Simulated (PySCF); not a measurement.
C₅H₇FO, SMILES C1C[C@@](F)(C=1)OC. Atoms are numbered in the order given.

```xyz
14

C      1.9825    -0.3722    -0.5861
O      1.2320     0.5866     0.1194
C     -0.1174     0.3336     0.2888
F     -0.5339     1.2716     1.1899
C     -0.5940    -1.0815     0.6048
C     -1.3755    -1.1334    -0.4858
C     -1.0388     0.2646    -0.9830
H      3.0110     0.0096    -0.6434
H      1.9940    -1.3519    -0.0755
H      1.6102    -0.5264    -1.6161
H     -0.3858    -1.7660     1.4301
H     -2.0429    -1.9015    -0.8844
H     -1.8605     0.9973    -0.9553
H     -0.5189     0.3353    -1.9524
```

Coordinates come from a B3LYP-D3(BJ)/def2-SVP optimisation. The structure was generated by enumeration; whether it is a known compound was not checked. One conformer was computed; it need not be the lowest.

Method: PySCF with PBE/def2-TZVP.

ESP charges are fitted to the potential on shells at 1.4 to 2.0 van der Waals radii. Atomic charges (e):

```
atom  meta-Löwdin    IAO  Löwdin  Mulliken  ESP fit
----  -----------  -----  ------  --------  -------
C1          -0.14  -0.22   -0.36     -0.23    -0.21
O2          -0.35  -0.35    0.23     -0.21    -0.34
C3           0.47   0.48   -0.48      0.43     0.68
F4          -0.28  -0.29    0.18     -0.17    -0.26
C5          -0.18  -0.21   -0.11     -0.28    -0.38
C6          -0.09  -0.12   -0.12     -0.11    -0.02
C7          -0.26  -0.31   -0.19     -0.22    -0.44
H8           0.13   0.17    0.12      0.14     0.15
H9           0.10   0.13    0.11      0.11     0.10
H10          0.10   0.13    0.10      0.11     0.09
H11          0.12   0.15    0.13      0.11     0.19
H12          0.12   0.15    0.13      0.12     0.13
H13          0.13   0.16    0.14      0.10     0.16
H14          0.11   0.14    0.13      0.10     0.15
```

Computed Mayer and Wiberg (Löwdin basis) orders of the bonds:
| bond | Mayer | Wiberg |
|---|---|---|
| C1–O2 | 0.99 | 1.50 |
| O2–C3 | 1.13 | 1.54 |
| C3–F4 | 1.14 | 1.68 |
| C3–C5 | 0.93 | 1.10 |
| C5–C6 | 1.76 | 1.97 |
| C3–C7 | 1.00 | 1.05 |
| C6–C7 | 1.04 | 1.19 |
| C1–H8 | 0.97 | 0.93 |
| C1–H9 | 0.96 | 0.93 |
| C1–H10 | 0.96 | 0.93 |
| C5–H11 | 0.97 | 0.87 |
| C6–H12 | 0.95 | 0.87 |
| C7–H13 | 0.91 | 0.86 |
| C7–H14 | 0.90 | 0.86 |
